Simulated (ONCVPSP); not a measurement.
## Pa (Z = 91): from the effect back to the setting (ONCV)

Base potential:

* Element: protactinium
* Generator: ONCVPSP 4.0.1
* Type: optimised norm-conserving Vanderbilt (ONCV)
* Functional: PW91
* Relativity: fully relativistic
* Frozen core: [Xe] 4f14 5d10
* Valence charge: 13
* Reference configuration: 5f2 6s2 6p6 6d1 7s2
* Partial waves: 6s+7s: rc 2.10 bohr, ncon 4, nbas 8, qcut 5.3 1/bohr, 2 projectors; 6p: rc 2.35 bohr, ncon 4, nbas 8, qcut 7 1/bohr, 1 projector; 6d: rc 2.60 bohr, ncon 3, nbas 7, qcut 4.2 1/bohr, 2 projectors, debl 0.6 Ha; 5f: rc 1.65 bohr, ncon 3, nbas 7, qcut 10.7 1/bohr, 2 projectors, debl 1.3 Ha
* Local potential: polynomial inside 1.15 bohr (lpopt 5, dvloc0 4 Ha)
* Core correction: polynomial model core, fcfact 0.4

Open shells are filled in proportion to 2j + 1.

Cutoffs, loose and tight: the cutoffs (Ha) at which the residual kinetic energy of the hardest occupied pseudo-wave falls to 1 and 0.1 mHa per electron. They do not see the model core or the augmentation charge, which bear on the density cutoff. Test errors are all-electron minus pseudo excitation energies from the reference, over the configurations 5f2 6s2 6p6 6d1 7s1; 5f2 6s2 6p6 6d1 7s0; 5f2 6s2 6p6 6d0 7s0; 5f2 6s2 6p5 6d1 7s2; variants that change the core or the reference have their own tests. The largest error is taken over the tests solved by every variant that gives reliable tests at all, those not shown here included: 5f2 6s2 6p5 6d1 7s2; 5f2 6s2 6p6 6d1 7s0; 5f2 6s2 6p6 6d1 7s1.

Only the f radius is moved:

| f radius (bohr) | cutoff, loose | cutoff, tight | bound ghosts | largest test error (meV) |
| --- | --- | --- | --- | --- |
| 1.18 | 50 Ha | 59 Ha | s, p3/2, p1/2 | -8.6 |
| 1.6 | 41 Ha | 47 Ha | s, p3/2, p1/2 | -8.2 |
| 1.78 | 39 Ha | 44 Ha | s, p3/2, p1/2 | -8.1 |
| 2.04 | 34 Ha | 40 Ha | s, p3/2, p1/2 | -8.2 |
| 2.2 | 31 Ha | 35 Ha | s, p3/2, p1/2 | -8.8 |
| 2.32 | 29 Ha | 33 Ha | s, p3/2, p1/2 | -9.4 |

Q: One more run gave cutoff, loose: 45 Ha; cutoff, tight: 51 Ha; bound ghosts: s, p3/2, p1/2; largest test error (meV): -8.4. Which value of the f radius was used?

A: 1.38 bohr. The loose cutoff moves one way along this sweep, from 50 Ha at 1.18 to 29 Ha at 2.32 bohr, which places the run between 1.18 and 1.6 bohr.

Timing: 8 timed runs behind this took 9.4 to 9.7 s of wall time each (median 9.5 s), on one thread (processor not recorded).
